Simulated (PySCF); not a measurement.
# Identify the compound

The spectra below were simulated for a compound C5H6F2Si.

1H NMR (600 MHz, computed): δ 7.02 (m, 1H), 6.34 (m, 1H), 5.83 (m, 2H), 4.79 (m, 2H).

13C{1H} NMR (computed): δ 169.9 (C), 152.5 (CH), 136.0 (CH), 120.5 (C), 84.8 (CH2).

All values are calculated (PySCF): coordinates at the GFN2-xTB level, PBE0/pcSseg-1 with gauge-including orbitals. Relativity neglected, equivalent nuclei averaged, one conformer, in vacuum.

Shifts are taken against calculated references (same method and geometry level): 1H (σ = 31.72 ppm) and 13C (σ = 186.93 ppm) against TMS.

What is the structure?

## Answers


1. The formula gives 3 degrees of unsaturation (1 ring in the answer).
2. 5 carbon signals for 5 carbons: no two carbons are equivalent.
3. Carbon types of the structure: 2 × C, 2 × CH, 1 × CH2, leaving 2 H on heteroatoms.
4. δC 169.9, 120.5: fully substituted alkene carbon.
5. δC 152.5, 136.0: alkene CH; the olefinic region.
6. δC 84.8: allylic sp3 CH2 bonded to F; deshielded by the electronegative neighbour.
7. δH 7.02, 6.34: hydrogen on an alkene CH; olefinic region.
8. δH 5.83: hydrogen on an allylic sp3 CH2 bonded to F; its carbon carries F, hence the downfield position.
9. δH 4.79: hydrogen on a silicon bonded to 2 C, in a 5-membered ring.

These data were computed for SMILES C(F)C1=C(F)C=C[SiH2]1.

The data come from this structure; uniqueness wasn't tested.

Splittings by 19F in the carbon and heteronuclear signals aren't shown, as no couplings were computed. Shifts are as computed. Against solution values, carbons near 30 ppm lie about +3 ppm off and those near 130 ppm about +5 ppm. Of 1211 compounds with measured shifts, 218 miss one by over three times the rms of a fit or turn the order of signals round; such compounds aren't used in these exercises. No couplings were computed; multiplicities are counted from neighbouring protons, with m where these are inequivalent, close in shift, in a saturated or five-membered ring or joined by F or P, and br s for small geminal =CH2 splittings.

Cost: the PBE0/pcSseg-1 NMR shielding run behind this (14 atoms in its input) took 21 s (wall time) on one thread (processor not recorded).
